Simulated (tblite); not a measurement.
Compound: C6H4N2O.
Geometry (GFN2-xTB, Å), atoms numbered from 1 in this order:
```xyz
13
C6H4N2O angstrom
N      3.5426   -1.2781   -0.0139
C      2.5296   -0.7444   -0.0019
C      1.2453   -0.1316    0.0084
C      0.1134   -0.9445   -0.0379
C     -1.1347   -0.3286   -0.0273
O     -2.2900   -1.0193   -0.0689
C     -1.1839    1.0652    0.0288
C      0.0091    1.7657    0.0706
N      1.1986    1.1958    0.0612
H      0.2111   -2.0205   -0.0809
H     -2.1220   -1.9696   -0.1087
H     -2.1384    1.5644    0.0386
H      0.0149    2.8461    0.1140
```

Level: GFN2-xTB in tblite, geometry and Hessian alike; calculated harmonic values, unscaled, isolated species. The method is semi-empirical: single wavenumbers can be off by several per cent or more. One conformer, not necessarily the lowest.

Harmonic wavenumbers (cm⁻¹): 122.5, 130.3, 208.4, 332.1, 379.0, 457.7, 458.8, 479.4, 504.6, 559.1, 617.1, 697.4, 744.0, 816.9, 869.4, 917.7, 968.2, 1008.1, 1104.0, 1136.1, 1169.8, 1249.3, 1296.6, 1309.2, 1398.6, 1458.5, 1553.9, 1563.4, 2383.3, 3072.8, 3073.9, 3121.3, 3500.2.

A = 3561, B = 1245, C = 922.5 MHz; mass 120.032 u (most abundant isotopes); point group Cs, symmetry number 1.

Q: Zero-point energy?

A: ½Σν̃ = 19331 cm⁻¹ = 231.25 kJ/mol.

Q: What is S at 298.15 K and 1 bar for an ideal gas of classical rigid rotors and harmonic oscillators?

A: Translation 168.57, rotation 120.31, vibration 65.88: S = 354.8 J/(mol K).

Q: And Cp and H(298.15 K) − H(0)?

A: Cp = 124.00 J/(mol K), of which vibrations give 90.74 (their classical limit is 33 R = 274.4); H(298.15 K) − H(0) = 21.82 kJ/mol without the zero-point energy, 11.90 from vibrations.

Q: Blend soft modes into free rotors: weight 1/[1 + (100 cm⁻¹/ν̃)⁴] for the oscillator and the rest for a rotor with moment μB/(μ + B), μ = h/(8π²ν), B = 10⁻⁴⁴ kg m². What vibrational entropy results?

A: 65.05 J/(mol K) in place of 65.88, which changes −T·S at 298.15 K by +0.25 kJ/mol.

Q: Which modes carry the vibrational entropy at 298.15 K?

A: 122.5 cm⁻¹: 12.81; 130.3 cm⁻¹: 12.31; 208.4 cm⁻¹: 8.61; 332.1 cm⁻¹: 5.23; 379.0 cm⁻¹: 4.36; 457.7 cm⁻¹: 3.23 J/(mol K); the other 27 give 19.33 together.

Q: What must be added to the electronic energy to get the Gibbs energy at 298.15 K and 1 bar?

A: ZPE + [H(298.15 K) − H(0)] − T·S = 231.25 + 21.82 − 105.77 = 147.30 kJ/mol.

Q: How do the functions run with temperature in this model?

A: 
| T (K) | S (J/(mol K)) | Cp (J/(mol K)) | H − H(0) (kJ/mol) | G − H(0) (kJ/mol) | ln q(vib) |
| --- | --- | --- | --- | --- | --- |
| 100 | 264.1 | 54.8 | 4.12 | -22.28 | 0.42 |
| 200 | 312.5 | 89.7 | 11.31 | -51.18 | 1.63 |
| 300 | 355.5 | 124.6 | 22.05 | -84.61 | 3.15 |
| 500 | 433.0 | 179.7 | 52.86 | -163.65 | 6.55 |
| 800 | 529.0 | 227.0 | 114.66 | -308.52 | 11.69 |
| 1000 | 581.8 | 245.9 | 162.06 | -419.72 | 14.90 |

q(vib) and H(0) count from the zero-point level.

Hindered rotation and anharmonicity are outside this model. Other conformers, if any are populated, would add a mixing term that is left out.

Time and hardware: the GFN2-xTB harmonic vibrations run behind this (13 atoms in its input) took 0.35 s on one thread of Arm Neoverse V1. The host was shared with other jobs.
